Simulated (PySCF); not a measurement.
A series of related molecules.

All values: PBE0/pcSseg-1 (PySCF) at GFN2-xTB geometries, gas phase, one conformer each.

(1) Rank by dipole moment, lowest first.
A. `[CH3:1][CH2:2][C:3]([CH3:4])([CH3:5])[NH:6][NH:7][CH3:8]` with C1–C2–C3–C4 -54°, C2–C3–N6–N7 62°, C3–N6–N7–C8 -152°
B. `[CH3:1][C:2]([CH3:3])([CH3:4])[NH:5][NH:6][SiH3:7]` with C2–N5–N6–Si7 114°
C. `[CH3:1][NH:2][NH:3][c:4]1[cH:5][cH:6][c:7]([Cl:8])[cH:9][cH:10]1` with C1–N2–N3–C4 137°, N2–N3–C4–C5 169°
D. `[CH3:1][CH:2]([CH3:3])[NH:4][NH:5][C:6]([CH3:7])([CH3:8])[CH3:9]` with C1–C2–N4–N5 -167°, C2–N4–N5–C6 144°

(2) Rank by the highest IAO charge on any atom, highest value first.
A. `CNNc1ccc(Cl)cc1`
B. `CC(C)(C)NN[SiH3]`
C. `CCC(C)(C)NNC`

(3) Rank by the lowest IAO charge on any atom, lowest value first.
A. `CNNc1ccc(Cl)cc1`
B. `CC(C)(C)NN[SiH3]`
C. `CNNC(C)(C)C`

Results:

(1) B (0.31 D), D (1.29 D), A (1.66 D), C (4.95 D).

(2) B (+0.737 e), A (+0.243 e), C (+0.223 e).

(3) B (-0.599 e), C (-0.438 e), A (-0.305 e).

All values together:

```csv
SMILES,change,formula,μ (D),HOMO (eV),LUMO (eV),lowest IAO charge (e),highest IAO charge (e),lowest Hirshfeld charge (e),highest Hirshfeld charge (e)
CNNC(C)(C)C,parent,C5H14N2,1.55,-6.39,1.24,-0.438 (C),+0.222 (H),-0.132 (C),+0.100 (H)
CNNc1ccc(Cl)cc1,tBu replaced by 4-ClC6H4,C7H9ClN2,4.95,-5.74,-0.21,-0.305 (C/N),+0.243 (H),-0.095 (N),+0.121 (H)
CC(C)NNC(C)(C)C,CH3 replaced by iPr,C7H18N2,1.29,-6.52,1.22,-0.440 (C),+0.218 (H),-0.132 (C),+0.098 (H)
CC(C)(C)NN[SiH3],CH3 replaced by SiH3,C4H14N2Si,0.31,-6.00,0.52,-0.599 (N),+0.737 (Si),-0.197 (N),+0.342 (Si)
CCC(C)(C)NNC,tBu replaced by tAmyl,C6H16N2,1.66,-6.41,1.23,-0.436 (C),+0.223 (H),-0.132 (C),+0.101 (H)
```

Conformers: `[CH3:1][NH:2][NH:3][C:4]([CH3:5])([CH3:6])[CH3:7]` with C1–N2–N3–C4 152°; `[CH3:1][NH:2][NH:3][c:4]1[cH:5][cH:6][c:7]([Cl:8])[cH:9][cH:10]1` with C1–N2–N3–C4 137°, N2–N3–C4–C5 169°; `[CH3:1][CH:2]([CH3:3])[NH:4][NH:5][C:6]([CH3:7])([CH3:8])[CH3:9]` with C1–C2–N4–N5 -167°, C2–N4–N5–C6 144°; `[CH3:1][C:2]([CH3:3])([CH3:4])[NH:5][NH:6][SiH3:7]` with C2–N5–N6–Si7 114°; `[CH3:1][CH2:2][C:3]([CH3:4])([CH3:5])[NH:6][NH:7][CH3:8]` with C1–C2–C3–C4 -54°, C2–C3–N6–N7 62°, C3–N6–N7–C8 -152°.

**Question.** Give the shifts from the parent, `CNNC(C)(C)C`.

**Answer.** 
| SMILES | change in μ (D) | change in HOMO (eV) | change in LUMO (eV) |
| --- | --- | --- | --- |
| CNNc1ccc(Cl)cc1 | +3.40 | +0.65 | -1.45 |
| CC(C)NNC(C)(C)C | -0.26 | -0.13 | -0.02 |
| CC(C)(C)NN[SiH3] | -1.24 | +0.39 | -0.72 |
| CCC(C)(C)NNC | +0.11 | -0.02 | -0.01 |

Cost: 5 timed runs behind this (PBE0/pcSseg-1 NMR shielding; inputs of 19 to 27 atoms) took 49 s to 2.2 min of wall time each (median 58 s), on one thread of various Arm Neoverse and Intel Xeon processors (where recorded). Some hosts were shared with other jobs, which can slow a run.
